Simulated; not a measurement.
Input:

Input:
```yaml
crystal:
  periodic: [false, false, false]
  atoms:
    - {symbol: C, position_ang: [2.01116647, -0.14116608, 0.71674298]}
    - {symbol: C, position_ang: [1.15883453, -0.33527093, -0.33786334]}
    - {symbol: C, position_ang: [0.13229414, 0.46972550, -0.86666829]}
    - {symbol: C, position_ang: [-1.15292901, 0.53841472, -0.52702235]}
    - {symbol: C, position_ang: [-1.85067398, -0.27528177, 0.55290036]}
    - {symbol: H, position_ang: [2.85268462, -0.80350910, 0.88741236]}
    - {symbol: H, position_ang: [1.92767184, 0.72969003, 1.35854973]}
    - {symbol: H, position_ang: [1.37008135, -1.22551488, -0.94347189]}
    - {symbol: H, position_ang: [-1.83038786, 1.22947215, -1.04684084]}
    - {symbol: H, position_ang: [-2.36518297, 0.36225888, 1.28750256]}
    - {symbol: H, position_ang: [-2.62119744, -0.94214988, 0.13588835]}
    - {symbol: H, position_ang: [-1.12582231, -0.88877581, 1.09242370]}
basis:
  gaussian:
    orbitals: cc-pVTZ
hamiltonian:
  xc: pbe
total_charge: -1
magnetization: {spin_polarized: false}
correlation: {method: rpa, electrons: outside_noble_gas}
```

### Question
What final total energy does it print?

### Answer
-194.69782 Eh (RPA@PBE/cc-pVTZ). The basis has 248 functions.
